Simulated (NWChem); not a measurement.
```json
[
 {"": "A", "SMILES": "[Cl][GeH2][Cl]", "formula": "GeH2Cl2", "geometry optimised at": "PBE0/def2-SVP"},
 {"": "B", "SMILES": "[Cl][GeH]([Cl])[Br]", "formula": "GeHBrCl2", "geometry optimised at": "PBE0/def2-SVP"},
 {"": "C", "SMILES": "[O]([Be][Cl])C", "formula": "CH3BeClO", "geometry optimised at": "PBE0/def2-SVP"},
 {"": "D", "SMILES": "C[O][Be][I]", "formula": "CH3BeIO", "geometry optimised at": "PBE0/def2-SVP"}
]
```

### Question
Rank by lowest singlet excitation energy, lowest first, as NWChem gives it at B3LYP/def2-SVPD, TDA; def2 core potentials past Kr. Flexible species stand in one conformer each, which need not be the lowest.

### Answer
B (5.43 eV), D (5.90 eV), A (6.44 eV), C (6.86 eV)
